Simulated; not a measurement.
Values are calculated unless marked as measured or tabulated.
Coulomb parameter of the 5f shell of the berkelium ion Bk2+ in the model configuration [Rn] 5f8 7p1, as a second difference U = [E(n + 0.25) + E(n - 0.25) - 2 E(n)] / (0.25)^2 with all orbitals relaxed. "Bare": the charge of the atom changes with n. "Screened": the 7p shell takes up the change at fixed total charge, which measures U(5f,5f) + U(7p,7p) - 2 U(5f,7p). Code: a radial shooting solver on a logarithmic mesh with Libxc functionals. Model: scalar-relativistic Kohn-Sham, r2SCAN, spin-unpolarised, spherical densities, finite nucleus; meta-GGA in the generalised Kohn-Sham scheme; Fermi nuclear charge, rms radius 5.82 fm (estimated from 0.836 A^(1/3) + 0.57 fm).

[
 {"case": "start", "configuration": "[Rn] 5f8 7p1", "E - E(n) (eV)": "0.000"},
 {"case": "bare +0.25", "configuration": "[Rn] 5f8.25 7p1", "E - E(n) (eV)": "-5.764"},
 {"case": "bare -0.25", "configuration": "[Rn] 5f7.75 7p1", "E - E(n) (eV)": "6.644"},
 {"case": "screened +0.25", "configuration": "[Rn] 5f8.25 7p0.75", "E - E(n) (eV)": "-3.080"},
 {"case": "screened -0.25", "configuration": "[Rn] 5f7.75 7p1.25", "E - E(n) (eV)": "3.426"}
]

U(bare) = 14.080 eV, U(screened by 7p) = 5.535 eV, against the Slater integral F0(5f,5f) = 21.351 eV with frozen orbitals.

Time and hardware: 5 timed runs behind this took 0.12 to 0.16 s of wall time each (median 0.14 s), on one thread (processor not recorded).
